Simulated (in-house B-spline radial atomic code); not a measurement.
Spin-orbit splittings of orbital energies (j = l + 1/2 less j = l - 1/2) and ratios of mean radii (lower j over upper j) along the 39-electron series, configuration [Kr] 4d3. Computed with a radial B-spline atomic code at the basis-set limit: Dirac-Hartree-Fock, average of the configuration, finite nuclei.

For ions that NIST doesn't list, the configuration is carried over from the isoelectronic series.

```csv
ion,Z,splitting of 4d (eV),radius ratio of 4d,splitting of 3p (eV),radius ratio of 3p,splitting of 2p (eV),radius ratio of 2p
Lr64+,103,107.32,0.97111,1686.38,0.85167,6845.74,0.76037
Rf65+,104,112.67,0.9705,1779.42,0.84785,7208.1,0.75438
Db66+,105,118.22,0.96989,1877.29,0.84393,7588.84,0.74826
Sg67+,106,123.98,0.96927,1980.25,0.83991,7989,0.74199
Bh68+,107,129.95,0.96864,2088.6,0.83579,8409.69,0.73559
Hs69+,108,136.13,0.96801,2202.66,0.83156,8852.2,0.72904
Mt70+,109,?,?,?,?,?,?
Ds71+,110,149.18,0.96671,2448.94,0.82278,9806.78,0.7155
Rg72+,111,156.06,0.96605,2582.11,0.8182,10322.4,0.70848
Cn73+,112,163.17,0.96538,2722.37,0.81351,10865.4,0.70129
Fl75+,114,178.14,0.96402,3026.14,0.80373,12040.6,0.6864
Mc76+,115,?,?,?,?,?,?
Lv77+,116,194.14,0.96263,3364.27,0.7934,13348.7,0.67077
Ts78+,117,?,?,?,?,?,?
Og79+,118,211.22,0.9612,3741.34,0.78246,14808,0.65434
```

Question: Fill in the row of Mt70+.

Answer: splitting of 4d (eV): 142.54; radius ratio of 4d: 0.96736; splitting of 3p (eV): 2322.6; radius ratio of 3p: 0.82723; splitting of 2p (eV): 9317.26; radius ratio of 2p: 0.72235.

Question: Fill in the row of Mc76+.

Answer: splitting of 4d (eV): 186.01; radius ratio of 4d: 0.96333; splitting of 3p (eV): 3190.7; radius ratio of 3p: 0.79863; splitting of 2p (eV): 12677.2; radius ratio of 2p: 0.67868.

Question: Fill in the row of Ts78+.

Answer: splitting of 4d (eV): 202.55; radius ratio of 4d: 0.96192; splitting of 3p (eV): 3547.63; radius ratio of 3p: 0.78801; splitting of 2p (eV): 14058.1; radius ratio of 2p: 0.66265.

Question: With what power of Z does the column «splitting of 2p (eV)» change over this range?

Answer: A fit of the logarithm of its size against log Z from Z = 103 to 118 has slope 5.67. An unscreened hydrogenic electron would give 4 at low Z; screening makes the apparent power larger near the neutral end, and relativity raises it again at high Z.

Run times: 15 timed runs behind this took 0.55 to 1.2 s of wall time each (median 0.71 s), on one thread (processor not recorded).
